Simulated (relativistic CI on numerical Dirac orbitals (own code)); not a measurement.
Inner-shell lines of Cm LXVI

Computed by Dirac-Coulomb-Breit CI, KLI orbitals optimised for each configuration, QED by a radiative potential, unscaled Slater integrals (own radial code, finite nucleus).

Configuration list (outside the closed core 1s2 2s2 3s2 3p6 3d10): 2p6 4s2 4p, 2p5 4s2 4p 4d, 2p5 4s2 4p 5s, 2p5 4s2 4p 5d, 2p6 4s 4p2, 2p5 4s 4p2 5s. Levels of other configurations are missing.

The table holds the strongest lines. The upper levels have an inner-shell vacancy. Auger decay, open to those above the ionisation limit, is not computed, and radiative decays to configurations outside the model are missing too. Absolute energies can be off by a few tenths of a per cent, so close lines can change order. LS names give the leading component, which can be well under half, for lower levels too. Brackets number the levels in order of energy.

```
 E (eV)                       Upper                   Lower   A (s⁻¹)  gA (s⁻¹)
18811.5   2p5 4s2 4p 4d 4D_3/2 [13]  2p6 4s2 4p 2P°_1/2 [1]  1.04e+14  4.18e+14
18833.0   2p5 4s2 4p 4d 2D_3/2 [32]  2p6 4s2 4p 2P°_3/2 [3]  9.93e+13  3.97e+14
18858.1   2p5 4s2 4p 4d 2D_3/2 [37]  2p6 4s2 4p 2P°_3/2 [3]  8.61e+13  3.45e+14
18905.4   2p5 4s2 4p 4d 2D_5/2 [41]  2p6 4s2 4p 2P°_3/2 [3]  1.96e+14  1.17e+15
18912.2   2p5 4s2 4p 4d 2P_3/2 [43]  2p6 4s2 4p 2P°_3/2 [3]  2.41e+14  9.63e+14
18916.8   2p5 4s2 4p 4d 2P_1/2 [44]  2p6 4s2 4p 2P°_3/2 [3]  4.62e+14  9.23e+14
18920.4   2p5 4s2 4p 4d 2P_1/2 [24]  2p6 4s2 4p 2P°_1/2 [1]  2.00e+15  3.99e+15
18921.2   2p5 4s2 4p 4d 2D_5/2 [45]  2p6 4s2 4p 2P°_3/2 [3]  1.44e+15  8.66e+15
18923.3   2p5 4s2 4p 4d 2D_3/2 [25]  2p6 4s2 4p 2P°_1/2 [1]  1.96e+15  7.84e+15
18932.8   2p5 4s2 4p 4d 2P_3/2 [48]  2p6 4s2 4p 2P°_3/2 [3]  3.06e+14  1.22e+15
18933.3   2p5 4s2 4p 4d 2D_5/2 [49]  2p6 4s2 4p 2P°_3/2 [3]  3.62e+14  2.17e+15
18934.9   2p5 4s2 4p 4d 2P_3/2 [50]  2p6 4s2 4p 2P°_3/2 [3]  1.38e+15  5.51e+15
18937.1   2p5 4s2 4p 4d 2S_1/2 [51]  2p6 4s2 4p 2P°_3/2 [3]  1.54e+15  3.07e+15
20086.2   2p5 4s2 4p 5s 2D_5/2 [71]  2p6 4s2 4p 2P°_3/2 [3]  6.08e+13  3.65e+14
20504.2   2p5 4s2 4p 5d 2P_1/2 [80]  2p6 4s2 4p 2P°_1/2 [1]  8.70e+14  1.74e+15
20505.2   2p5 4s2 4p 5d 2D_3/2 [81]  2p6 4s2 4p 2P°_1/2 [1]  9.21e+14  3.69e+15
20510.4  2p5 4s2 4p 5d 2D_5/2 [129]  2p6 4s2 4p 2P°_3/2 [3]  4.52e+14  2.71e+15
20511.8  2p5 4s2 4p 5d 2P_3/2 [131]  2p6 4s2 4p 2P°_3/2 [3]  7.90e+14  3.16e+15
20514.3  2p5 4s2 4p 5d 2D_5/2 [132]  2p6 4s2 4p 2P°_3/2 [3]  2.91e+14  1.75e+15
20514.5  2p5 4s2 4p 5d 2S_1/2 [133]  2p6 4s2 4p 2P°_3/2 [3]  8.45e+14  1.69e+15
20514.5  2p5 4s2 4p 5d 2P_3/2 [134]  2p6 4s2 4p 2P°_3/2 [3]  1.21e+14  4.83e+14
20532.6  2p5 4s2 4p 5d 2D_5/2 [135]  2p6 4s2 4p 2P°_3/2 [3]  1.81e+14  1.09e+15
23530.0  2p5 4s2 4p 4d 2D_3/2 [156]  2p6 4s2 4p 2P°_1/2 [1]  1.39e+15  5.56e+15
23537.6  2p5 4s2 4p 4d 4D_3/2 [164]  2p6 4s2 4p 2P°_3/2 [3]  3.11e+14  1.24e+15
23544.5  2p5 4s2 4p 4d 4D_3/2 [167]  2p6 4s2 4p 2P°_3/2 [3]  1.13e+15  4.51e+15
23547.1  2p5 4s2 4p 4d 2P_1/2 [157]  2p6 4s2 4p 2P°_1/2 [1]  1.44e+15  2.88e+15
23547.4  2p5 4s2 4p 4d 4P_1/2 [168]  2p6 4s2 4p 2P°_3/2 [3]  1.41e+15  2.83e+15
23548.0  2p5 4s2 4p 4d 2D_5/2 [169]  2p6 4s2 4p 2P°_3/2 [3]  1.36e+15  8.19e+15
25165.3  2p5 4s2 4p 5d 2D_3/2 [185]  2p6 4s2 4p 2P°_1/2 [1]  3.91e+14  1.56e+15
25167.3  2p5 4s2 4p 5d 2P_1/2 [186]  2p6 4s2 4p 2P°_1/2 [1]  6.63e+14  1.33e+15
25173.9  2p5 4s2 4p 5d 4D_3/2 [212]  2p6 4s2 4p 2P°_3/2 [3]  1.75e+14  6.98e+14
25177.2  2p5 4s2 4p 5d 2D_3/2 [215]  2p6 4s2 4p 2P°_3/2 [3]  5.05e+14  2.02e+15
25179.0  2p5 4s2 4p 5d 2D_5/2 [216]  2p6 4s2 4p 2P°_3/2 [3]  6.50e+14  3.90e+15
25180.5  2p5 4s2 4p 5d 4P_1/2 [217]  2p6 4s2 4p 2P°_3/2 [3]  5.90e+14  1.18e+15
25184.3  2p5 4s2 4p 5d 2D_3/2 [187]  2p6 4s2 4p 2P°_1/2 [1]  2.83e+14  1.13e+15
```

Run time: the run behind this took 0.52 s on one thread (processor not recorded).
